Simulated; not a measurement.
Program: an electronic-structure code. Geometries: PBE0-D4/def2-TZVP. ΔE: electronic, gas phase. CCSD(T)/CBS adds triple-zeta CCSD(T) − MP2 to the extrapolated MP2 energy (def2 sets, frozen cores). This one scheme is used for every species. Functionals use def2-TZVPP. B3LYP here is the variant with VWN-RPA as its local correlation; programs differ in this. For Ge outer-core shells are correlated without core-valence functions, which leaves a few kJ/mol of doubt a bond. Scalar relativity is left out up to krypton. Each species was taken in one conformer, which may not be the lowest.

Consider the germylene loss: `OC[O][GeH3]` → `OCO` + `[GeH2]`.

```csv
level,ΔE (kJ/mol),difference from CCSD(T)/CBS
PBE-D4,172.6,-7.5
r2SCAN-D4,194.2,14.1
PBE0-D4,181.4,1.3
B3LYP-D4,166.0,-14.1
ωB97X-V,188.0,7.9
PBE,165.7,-14.4
r2SCAN,192.4,12.3
HF/def2-TZVPP,163.7,-16.4
MP2/def2-TZVPP,203.3,23.2
SCS-MP2/def2-TZVPP,192.3,12.2
CCSD/def2-TZVPP,181.7,1.6
CCSD(T)/def2-TZVPP,186.6,6.5
SCS-MP2/def2-QZVPP,189.5,9.4
HF/CBS(def2),164.0,-16.1
MP2/CBS(def2),196.8,16.7
CCSD/CBS(def2),175.2,-4.9
CCSD(T)/CBS,180.1,0
```

Largest T1 diagnostic among the species: 0.012.

In def2-TZVPP, CCSD(T) changes the Hartree–Fock value by +23.0 kJ/mol (the triples alone add +4.9 kJ/mol) and MP2 changes it by +39.7 kJ/mol. The D4 term adds +11.0 kJ/mol with B3LYP and +6.0 kJ/mol with PBE0; it sums over pairs of atoms, weighted by their polarisabilities, and B3LYP, whose exchange is more repulsive, gets the larger term. From PBE to PBE0 (25 % exact exchange), in def2-TZVPP and without D4, ΔE moves by +9.7 kJ/mol.

CCSD(T)/CBS has its own doubt, a few kJ/mol and more with outer-core shells, so smaller differences from it don't rank the levels.

Wall times of runs on species here (3 to 10 atoms): PBE0-D4/def2-TZVPP single point (3 runs), 0.55 to 2.3 s each; r2SCAN-D4/def2-TZVPP single point (3 runs), 1.2 to 3.2 s each; PBE0-D4/def2-TZVP relaxation (3 runs), 2.7 to 29 s each; PBE0-D4/def2-TZVP vibrational analysis (2 runs), 3 to 96 s each. They ran on 2 to 4 threads of AMD EPYC 7B13 or AMD EPYC 7R13 (where recorded). Some hosts were shared, so the times are rough. The program was a development build.
